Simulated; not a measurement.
H, configuration 1s1. Calculated with a radial shooting solver on a logarithmic mesh with Libxc functionals: non-relativistic Kohn-Sham, BLYP, spin-polarised, spherical densities, point nucleus; open shells are filled with parallel spins first.

X-ray form factor f0, the Fourier transform of the density (f0(0) = 1):

| sin(theta)/lambda (1/angstrom) | f0 (electrons) |
|---|---|
| 0.05 | 0.943 |
| 0.1 | 0.801 |
| 0.15 | 0.629 |
| 0.2 | 0.471 |
| 0.25 | 0.344 |
| 0.3 | 0.250 |
| 0.4 | 0.133 |
| 0.5 | 0.073 |
| 0.6 | 0.043 |
| 0.8 | 0.017 |
| 1 | 0.008 |
| 1.25 | 0.003 |
| 1.5 | 0.002 |
| 2 | 0.001 |

Time and hardware: the calculation behind this took 0.04 s of wall time on one thread (processor not recorded).
